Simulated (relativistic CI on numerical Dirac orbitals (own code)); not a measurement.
# U²⁵⁺: q coefficients

Computed by Dirac-Coulomb-Breit CI, orbitals from a KLI potential per configuration, derivatives by finite differences, unscaled Slater integrals, QED left out (own radial code, finite nucleus).

Configurations in the expansion (outside the closed core [Kr] 4d10): 4f14 5s2 5p5, 4f14 5s 5p6, 4f14 5s2 5p4 5d, 4f14 5s 5p5 5d, 4f14 5s2 5p4 5f, 4f13 5s2 5p6. Double excitations out of closed p, d and f shells are left out; levels of such configurations are missing from the list, as are those of other unlisted configurations, and high levels can miss mixing partners.

With x = (α/α₀)² − 1 an excitation energy changes as ω = ω₀ + qx; K = 2q/ω₀ is the relative enhancement. Terms are leading LS components, so labels can repeat.

Lowest level 4f14 5s2 5p5 2P°_3/2.

```tsv
Level	ω₀ (cm⁻¹)	q (cm⁻¹)	K
4f14 5s2 5p5 2P°_1/2	529503	744800	2.81
4f14 5s2 5p4 5d 4D_3/2	798890	35060	0.0878
4f14 5s2 5p4 5d 4D_5/2	810366	42460	0.105
4f14 5s2 5p4 5d 4P_1/2	811795	51870	0.128
4f14 5s2 5p4 5d 4F_7/2	824157	36640	0.0889
4f14 5s2 5p4 5d 2D_3/2	865989	41600	0.0961
4f14 5s2 5p4 5d 2F_7/2	896103	128300	0.286
4f14 5s2 5p4 5d 4F_9/2	901061	127400	0.283
4f14 5s2 5p4 5d 2P_1/2	908350	205500	0.452
4f14 5s2 5p4 5d 2D_5/2	967412	131000	0.271
4f14 5s2 5p4 5d 2D_3/2	996431	145400	0.292
4f14 5s2 5p4 5d 2D_5/2	1015951	153500	0.302
4f14 5s 5p6 2S_1/2	1123540	782800	1.39
4f14 5s2 5p4 5d 4D_1/2	1304926	783900	1.2
4f14 5s2 5p4 5d 4D_3/2	1329241	785900	1.18
4f14 5s2 5p4 5d 4F_5/2	1350932	779300	1.15
4f14 5s2 5p4 5d 2G_7/2	1357356	780700	1.15
4f14 5s2 5p4 5d 4D_7/2	1413510	876100	1.24
4f14 5s2 5p4 5d 2P_3/2	1431829	853100	1.19
4f14 5s2 5p4 5d 2F_5/2	1443496	817500	1.13
4f14 5s2 5p4 5d 2D_5/2	1444131	810000	1.12
4f14 5s2 5p4 5d 2P_3/2	1444736	782000	1.08
4f14 5s2 5p4 5d 2G_9/2	1445545	873700	1.21
```

At this charge energies of transitions that change n are usually good to better than 1 %, and those within a shell (Δn = 0) to a few per cent.
